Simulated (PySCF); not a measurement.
Predicted microwave data (PySCF 2.14.0, PBE0-D3(BJ)/def2-SVP geometry optimisation, gas phase) for one isomer of C8H11NO:

| Property | Result |
| --- | --- |
| Rotational constants | A = 3836, B = 697.2, C = 600.3 MHz |
| Dipole components | \|μa\| = 0.65 D, \|μb\| = 0.55 D, \|μc\| = 0.55 D |
| Inertial defect | -14.84 u·Å² |
| κ | -0.94 |

Question: Which candidate fits, each taken in the one conformer that was computed?
A. `[CH3:1][O:2][c:3]1[cH:4][cH:5][c:6]([CH2:7][NH2:8])[cH:9][cH:10]1` with C1–O2–C3–C4 180°, C5–C6–C7–N8 154°, C6–C7–N8–H 174° and -68° (4-methoxybenzylamine)
B. `[cH:1]1[cH:2][o:3][c:4]([N:5]2[CH2:6][CH2:7][CH2:8][CH2:9]2)[cH:10]1` with O3–C4–N5–C6 2°, C4–N5–C6–C7 -170°, N5–C6–C7–C8 -33°, C6–C7–C8–C9 38°, C7–C8–C9–N5 -27°
C. `[CH3:1][N:2]([CH3:3])[c:4]1[cH:5][cH:6][cH:7][cH:8][c:9]1[OH:10]` with C8–C9–O10–H -174° (2-dimethylaminophenol)
D. `[CH3:1][C:2]#[C:3][C@H:4]1[CH2:5][CH2:6][C:7](=[O:8])[NH:9][CH2:10]1` with C3–C4–C5–C6 -175°, C4–C5–C6–C7 -47°, C5–C6–C7–O8 -162°, C6–C7–N9–C10 -11°
E. `[CH:1]#[C:2]/[C:3](=[CH:4]/[NH:5][C:6]([CH3:7])=[O:8])[CH2:9][CH3:10]` with C3–C4–N5–C6 179°, C4–N5–C6–C7 180°, C2–C3–C9–C10 -87°
F. `[CH3:1][C:2](=[O:3])[NH:4][C:5]1=[CH:6][CH2:7][CH:8]=[CH:9][CH2:10]1` with C1–C2–N4–C5 180°, C2–N4–C5–C6 178°

Answer: A. It is COc1ccc(CN)cc1, a near-prolate asymmetric top, point group C1. The candidates at the same level (rigid rotor, commonest isotopes):

```json
{"SMILES": "C#C/C(=C/NC(C)=O)CC", "A (MHz)": "2202", "B (MHz)": "688.4", "C (MHz)": "547.8", "μa (D)": "0.30", "μb (D)": "3.89", "μc (D)": "0.74", "Δ (u·Å²)": "-40.97", "point group": "C1", "rotor": "asymmetric top"}
{"SMILES": "c1coc(N2CCCC2)c1", "A (MHz)": "3927", "B (MHz)": "854.9", "C (MHz)": "720.1", "μa (D)": "2.09", "μb (D)": "0.15", "μc (D)": "0.04", "Δ (u·Å²)": "-18.02", "point group": "C1", "rotor": "near-prolate asymmetric top"}
{"SMILES": "CC(=O)NC1=CCC=CC1", "A (MHz)": "3421", "B (MHz)": "761.7", "C (MHz)": "630.3", "μa (D)": "0.12", "μb (D)": "3.16", "μc (D)": "0.10", "Δ (u·Å²)": "-9.45", "point group": "near Cs", "rotor": "near-prolate asymmetric top"}
{"SMILES": "COc1ccc(CN)cc1", "A (MHz)": "3836", "B (MHz)": "697.2", "C (MHz)": "600.3", "μa (D)": "0.65", "μb (D)": "0.55", "μc (D)": "0.55", "Δ (u·Å²)": "-14.84", "point group": "C1", "rotor": "near-prolate asymmetric top"}
{"SMILES": "CC#C[C@H]1CCC(=O)NC1", "A (MHz)": "4424", "B (MHz)": "587.0", "C (MHz)": "532.8", "μa (D)": "4.24", "μb (D)": "0.56", "μc (D)": "0.01", "Δ (u·Å²)": "-26.62", "point group": "C1", "rotor": "near-prolate asymmetric top"}
{"SMILES": "CN(C)c1ccccc1O", "A (MHz)": "2213", "B (MHz)": "1134", "C (MHz)": "869.5", "μa (D)": "1.80", "μb (D)": "1.47", "μc (D)": "0.15", "Δ (u·Å²)": "-92.86", "point group": "C1", "rotor": "asymmetric top"}
```

`c1coc(N2CCCC2)c1` has B 23 % too high; `CC(=O)NC1=CCC=CC1` has A 11 % too low; `CN(C)c1ccccc1O` has B 63 % too high; `CC#C[C@H]1CCC(=O)NC1` has B 16 % too low; `C#C/C(=C/NC(C)=O)CC` has A 43 % too low. No structure here is proved a minimum.

Cost: 6 timed runs behind this (PBE0-D3(BJ)/def2-SVP geometry optimisation; inputs of 21 atoms) needed 2.2 to 4.6 min of wall time each (median 3.1 min), on one thread of Arm Neoverse V1 (where recorded). Some hosts were shared with other jobs, which can slow a run.
